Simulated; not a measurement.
Exchange energies: the exact (Fock) value of the Kohn-Sham orbitals and density-functional approximations, in hartree. Species: Yb2+ [Xe] 4f14; Al+ [Ne] 3s2; He+ 1s1; Lr+ [Rn] 5f14 7s2. All-electron calculation, non-relativistic Kohn-Sham, PBE, spin-polarised, spherical densities, point nucleus. Program: a radial shooting solver on a logarithmic mesh with Libxc functionals. Every spin shell is full or empty, so the densities are truly spherical. Functionals are evaluated on that one density, not self-consistently.

functional      Yb2+       Al+        He+       Lr+
exact       -275.590  -17.8561  -0.618988  -519.616
LDA          -265.10   -16.353   -0.53152   -502.19
B88          -276.51   -17.876   -0.61480   -520.05
PBEsol       -271.05   -17.217   -0.58081   -511.37
SOGGA        -271.03   -17.208   -0.57944   -511.34
EV93         -275.03   -18.169   -0.64371   -516.83
r2SCAN       -275.71   -17.871   -0.61966   -518.49
MS2          -274.45   -17.907   -0.61991   -516.23
TASK         -270.72   -17.321   -0.61966   -511.14

Run times: 4 timed runs behind this took 0.04 to 0.25 s of wall time each, on one thread (processor not recorded).
